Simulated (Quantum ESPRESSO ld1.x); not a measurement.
Problem. The aim is neutral mendelevium in [Rn] 5f13 7s2. This ld1.x (Quantum ESPRESSO 7.5) run was made with `OMP_NUM_THREADS=1 ld1.x < ld1.in > ld1.out`. Can the result be used? Name any fault.

```
 &input
    zed=101.0,
    iswitch=1,
    rel=1,
    dft='PBESOL',
    config='[Rn] 5f13 7s2',
    verbosity='high',
    rmax=5000.0,
    prefix='ld1',
    max_out_wfc=37,
    file_charge='ld1.rho',
 /
```

Output (excerpt):

```
     Program LD1 v.7.5 starts

     --------------------------- All-electron run ----------------------------

     scalar relativistic calculation

     atomic number is101.00
     dft =PBESOL   lsd =0 sic =0 latt =0  beta=0.20 tr2=1.0E-14
     Exchange-correlation= PBESOL
                           (   1   4  10   8   0   0   0)
     mesh =2643 r(mesh) =5018.46547 a.u. xmin = -8.00 dx = 0.00800
     1 Ry =  13.60569312 eV, c = 137.03599908

     n l     nl                  e(Ry)          e(Ha)          e(eV)
     1 0     1S 1( 2.00)  -10778.330221529   -5389.165110764-146646.6533724
     2 0     2S 1( 2.00)   -2091.161902209   -1045.580951105 -28451.7071120
     2 1     2P 1( 6.00)   -1667.788329911    -833.894164956 -22691.4162109
     3 0     3S 1( 2.00)    -542.978063417    -271.489031708  -7387.5929034
     3 1     3P 1( 6.00)    -428.090549427    -214.045274713  -5824.4686444
     4 0     4S 1( 2.00)    -145.381370446     -72.690685223  -1978.0143121
     4 1     4P 1( 6.00)    -108.072050110     -54.036025055  -1470.3951490
     3 2     3D 1(10.00)    -343.628708508    -171.814354254  -4675.3067562
     5 0     5S 1( 2.00)     -33.466775513     -16.733387756   -455.3386774
     5 1     5P 1( 6.00)     -21.467756517     -10.733878259   -292.0837072
     4 2     4D 1(10.00)     -75.894546053     -37.947273026  -1032.5979033
     6 0     6S 1( 2.00)      -4.564894972      -2.282447486    -62.1085601
     5 2     5D 1(10.00)     -10.395771127      -5.197885563   -141.4416717
     4 3     4F 1(14.00)     -43.551596017     -21.775798009   -592.5496504
     6 1     6P 1( 6.00)      -1.861388322      -0.930694161    -25.3254783
     5 3     5F 1(13.00)      -0.397774816      -0.198887408     -5.4120021
     7 0     7S 1( 2.00)      -0.302480021      -0.151240010     -4.1154503

     final scf error:  7.0E-15 reached in  38 iterations

     Etot =  -71291.524426 Ry,  -35645.762213 Ha, -969970.603604 eV

     Ekin =   88155.129386 Ry,   44077.564693 Ha, 1199411.637650 eV
     Encl = -184512.796468 Ry,  -92256.398234 Ha,-2510424.486002 eV
     Eh   =   26172.879726 Ry,   13086.439863 Ha,  356100.169702 eV
     Exc  =   -1106.737071 Ry,    -553.368535 Ha,  -15057.924954 eV
```

Solution. Yes, it can be used (harmless). The line at issue: rmax=5000.0. The energy moves by less than 1e-5 hartree against the default mesh (-35645.762 hartree).

Time and hardware: of two timed runs behind this, the shorter took 1.9 s of wall time and the longer 2.2 s, on one thread (processor not recorded).
